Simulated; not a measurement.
Program: an electronic-structure code.

Input:

```yaml
crystal:
  periodic: [false, false, false]
  atoms:
    - { symbol: Si, position_ang: [-0.398889, -0.495073, -0.200531] }
    - { symbol: O, position_ang: [-0.135319, -0.166588, 1.349954] }
    - { symbol: H, position_ang: [-0.821735, -0.055843, 1.989074] }
    - { symbol: F, position_ang: [0.998801, -0.509926, -0.932952] }
    - { symbol: Cl, position_ang: [-1.619291, 0.853554, -1.095003] }
    - { symbol: F, position_ang: [-1.052624, -1.926644, -0.382991] }
    - { symbol: H, position_ang: [1.636958, 2.949581, 2.018535] }
    - { symbol: H, position_ang: [1.406698, 2.247041, 1.912114] }
basis:
  gaussian: { orbitals: def2-SVP }
hamiltonian:
  xc: hf
neb:
  order_check: false
  images: 7
  f_tol: 0.2
  max_iterations: 8
  final_atoms:
    - { symbol: Si, position_ang: [-0.35092591, 0.60883554, -0.37824959] }
    - { symbol: O, position_ang: [0.68062172, 0.38611245, 2.25402562] }
    - { symbol: H, position_ang: [1.38252361, -0.24497409, 2.18193038] }
    - { symbol: F, position_ang: [0.87983149, -0.3996842, -0.44466666] }
    - { symbol: Cl, position_ang: [-1.10238846, 0.71068459, -2.27920918] }
    - { symbol: F, position_ang: [-1.49210276, -0.05561026, 0.51189424] }
    - { symbol: H, position_ang: [0.01902214, 1.93490135, 0.06309287] }
    - { symbol: H, position_ang: [-0.00198283, -0.04416338, 2.74938232] }
  initial_path:
    images:
      - { positions_ang: [[-0.398889, -0.495073, -0.200531], [-0.135319, -0.166588, 1.349954], [-0.821735, -0.055843, 1.989074], [0.998801, -0.509926, -0.932952], [-1.619291, 0.853554, -1.095003], [-1.052624, -1.926644, -0.382991], [1.636958, 2.949581, 2.018535], [1.406698, 2.247041, 1.912114]] }
      - { positions_ang: [[-0.30912398, -0.38181371, -0.14292147], [-0.07399165, -0.09795317, 1.52466733], [-0.80872016, -0.07955377, 2.10986896], [1.1031875, -0.40153272, -0.85171776], [-1.49138756, 1.04908618, -1.00342463], [-0.99308926, -1.78933433, -0.37369611], [1.38916852, 2.59500655, 1.61894995], [1.19855559, 2.00219696, 1.77647372]] }
      - { positions_ang: [[-0.21935896, -0.26855441, -0.08531194], [-0.0126643, -0.02931834, 1.69938066], [-0.79570532, -0.10326454, 2.23066392], [1.20757399, -0.29313944, -0.77048352], [-1.36348411, 1.24461836, -0.91184626], [-0.93355451, -1.65202466, -0.36440122], [1.14137905, 2.2404321, 1.21936491], [0.99041317, 1.75735293, 1.64083344]] }
      - { positions_ang: [[-0.12959394, -0.15529512, -0.02770241], [0.04866305, 0.03931649, 1.874094], [-0.78269049, -0.12697531, 2.35145888], [1.31196049, -0.18474616, -0.68924927], [-1.23558067, 1.44015053, -0.82026788], [-0.87401977, -1.51471499, -0.35510633], [0.89358957, 1.88585766, 0.81977986], [0.78227076, 1.51250889, 1.50519315]] }
      - { positions_ang: [[-0.03982892, -0.04203582, 0.02990713], [0.1099904, 0.10795132, 2.04880733], [-0.76967565, -0.15068608, 2.47225385], [1.41634698, -0.07635288, -0.60801503], [-1.10767723, 1.63568271, -0.72868951], [-0.81448503, -1.37740532, -0.34581144], [0.6458001, 1.53128321, 0.42019481], [0.57412834, 1.26766486, 1.36955287]] }
      - { positions_ang: [[-0.11760317, 0.12068202, -0.07213205], [0.25264823, 0.17749161, 2.1001119], [-0.23162583, -0.17425808, 2.39967298], [1.28221811, -0.15718571, -0.56717794], [-1.10635504, 1.40443318, -1.11631943], [-0.98388946, -1.04695656, -0.13138502], [0.48910561, 1.63218774, 0.33091933], [0.43010055, 0.9397078, 1.71451024]] }
      - { positions_ang: [[-0.19537741, 0.28339986, -0.17417123], [0.39530606, 0.24703189, 2.15141647], [0.30642398, -0.19783008, 2.32709211], [1.14808924, -0.23801854, -0.52634085], [-1.10503284, 1.17318365, -1.50394935], [-1.1532939, -0.71650779, 0.0830414], [0.33241112, 1.73309228, 0.24164384], [0.28607276, 0.61175074, 2.0594676]] }
      - { positions_ang: [[-0.27315166, 0.4461177, -0.27621041], [0.53796389, 0.31657217, 2.20272105], [0.8444738, -0.22140209, 2.25451125], [1.01396037, -0.31885137, -0.48550375], [-1.10371065, 0.94193412, -1.89157926], [-1.32269833, -0.38605902, 0.29746782], [0.17571663, 1.83399681, 0.15236836], [0.14204496, 0.28379368, 2.40442496]] }
      - { positions_ang: [[-0.35092591, 0.60883554, -0.37824959], [0.68062172, 0.38611245, 2.25402562], [1.38252361, -0.24497409, 2.18193038], [0.87983149, -0.3996842, -0.44466666], [-1.10238846, 0.71068459, -2.27920918], [-1.49210276, -0.05561026, 0.51189424], [0.01902214, 1.93490135, 0.06309287], [-0.00198283, -0.04416338, 2.74938232]] }
  n_images: 5
```

Run as:

```bash
$ dft run input.yaml --threads 1 --pin off --max-ram 2048MiB --backend cpu --events-out ev --progress --plain --runs-dir out
```

What happens when this is run?

The input was rejected before any iteration.

```
Error: YAML parse error: error: line 41 column 3: unknown field `n_images`, expected one of images, spring, climbing, order_check, relax_end_points, f_tol, exx_force_gate, max_iterations, max_displacement, density_extrapolation, optimiser, initial_path, freeze_fraction, magnetization_jump, magnetization_bend, levels_near_fermi, parallel_images, constraints, final_atoms
  --> <input>:41:3
   |
39 |       - { positions_ang: [[-0.27315166, 0.4461177, -0.27621041], [0…
40 |       - { positions_ang: [[-0.35092591, 0.60883554, -0.37824959], […
41 |   n_images: 5
   |   ^ unknown field `n_images`, expected one of images, spring, climbing, order_check, relax_end_points, f_tol, exx_force_gate, max_iterations, max_displacement, density_extrapolation, optimiser, initial_path, freeze_fraction, magnetization_jump, magnetization_bend, levels_near_fermi, parallel_images, constraints, final_atoms
```

Cost: the run behind this (8 atoms in its input) lasted 0.02 s of wall time on one thread of Intel Xeon Platinum 8488C (Sapphire Rapids). The host was shared, and the program was a development build.
